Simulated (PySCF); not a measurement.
C₆H₁₆NSi, charge +1, singlet, geometry from GFN2-xTB (a state made from the parent by changing its charge), with bond 24-8 at 1.6 times its length. Base run: DF-PBE/cc-pVDZ run with PySCF.

Input for PySCF:
```python
from pyscf import gto, scf, dft

mol = gto.Mole()
mol.atom = '''
    C     1.85016036    0.15275445   -1.53830907
    C     1.18570532   -0.66137426   -0.43372708
    C     2.17912250   -1.01257269    0.66435086
    N     0.00239877    0.07577336    0.07168549
    Si    0.07996878    1.20466011    1.30283793
    C    -1.25109522   -0.29151950   -0.62876994
    C    -1.90047098   -1.46938359    0.08974404
    C    -2.22240120    0.87240290   -0.75807994
    H     1.14475133    0.39315141   -2.32937202
    H     2.66688671   -0.41529485   -1.97393857
    H     2.25047107    1.08112412   -1.13669582
    H     0.80402941   -1.59490161   -0.85620360
    H     1.67101491   -1.43339755    1.52932948
    H     2.87244641   -1.76064114    0.28815019
    H     2.76665916   -0.14945785    0.96814951
    H    -1.10762842    1.94874958    1.66226122
    H     1.33828527    1.41594549    1.98548576
    H    -0.95651973   -0.60103741   -1.63566481
    H    -1.21569363   -2.30920528    0.17205928
    H    -2.21202995   -1.17696478    1.09009438
    H    -2.77587919   -1.79950592   -0.46169301
    H    -2.72451172    1.08418402    0.18309408
    H    -2.98948585    0.61312260   -1.48352182
    H    -1.41099928    2.30316648   -1.32805952
'''
mol.basis = 'cc-pvdz'
mol.charge = 1
mol.verbose = 4
mol.build()

mf = dft.RKS(mol)
mf.xc = 'pbe'
mf = mf.density_fit(auxbasis='def2-universal-jkfit')
mf.kernel()
```

Variants of this job, named by their change:

| change | ΔE vs base (µEh) | SCF cycles | outcome |
|---|---|---|---|
| base | 0.0 | 12 | converged |
| solver = newton | 0.0 | - | converged |
| diis_space = 20 | 0.0 | 11 | converged |
| level_shift = 0.3 (with mf.max_cycle = 100) | 0.0 | 16 | converged |
| level_shift = 1.0 (with mf.max_cycle = 100) | - | - | cut at the time limit |
| conv_tol = 1e-11 | 0.0 | 14 | converged |
| init_guess = huckel | 0.0 | 16 | converged |
| conv_tol_grad = 1e-3 | 0.0 | 12 | converged |
| diis_space = 12 | 0.0 | 11 | converged |
| diis_space = 2 | - | 50 | not converged |
